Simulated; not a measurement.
**Which method gave which barrier?**

Saddle point of C2H8AlN, closed shell (CH₅Al ([CH3][AlH2]) + CH₃N ([CH2][NH]) → C₂H₈AlN ([CH3][CH2][NH][AlH2]); bonds formed: C2–C6; dative contacts that become bonds: Al1–N5; bonds broken: Al1–C2), PBE0-D4/def2-TZVP structure:

Al1  (0.164, -1.077, 0.672)
C2  (1.090, 0.644, -0.217)
H3  (0.624, -2.362, -0.134)
H4  (0.387, -0.809, 2.220)
N5  (-1.622, -0.488, 0.240)
C6  (-0.998, 0.283, -0.658)
H7  (1.189, 0.961, -1.254)
H8  (1.050, 1.513, 0.439)
H9  (2.023, 0.101, 0.007)
H10  (-2.013, 0.064, 0.998)
H11  (-0.743, -0.189, -1.604)
H12  (-1.150, 1.359, -0.709)
(Å)

Computed with an electronic-structure code (basis: def2-TZVPP, with def2-QZVPP for the basis limit); correlated methods freeze the cores. B3LYP uses VWN-RPA correlation. Extrapolation: Hartree–Fock as exp(−7.88 √X), correlation as X^−2.97. Four methods, as single points on the PBE0-D4 structures, gave these electronic barriers from the start structure: 93.8, 118.5, 132.3, 165.9 kJ/mol.

Task: The methods were, in alphabetical order, B3LYP-D4, BHLYP-D4, HF, PBE-D4. Which gave which? (Judge from chemistry; the calculation decides.)

Result: Computed: PBE-D4 93.8; B3LYP-D4 118.5; BHLYP-D4 132.3; HF 165.9 kJ/mol. For comparison, CCSD(T) at an estimated basis limit (MP2 extrapolated from triple and quadruple zeta, plus CCSD(T) − MP2 in triple zeta) gives 121.9 kJ/mol.

T1 diagnostic: at most 0.016.

Labels in which every atom is bracketed show which atoms are joined, not bond orders.

For scale, one of the runs: CCSD(T)/def2-TZVPP, 247 basis functions, launched by `dft run in.yaml --threads 4 --pin off --events-out ev --progress --plain --max-ram 9574MiB`. The run took 78 s on 4 CPU threads of an Arm Neoverse V2 (shared host), with 5 GiB of host memory at its peak.
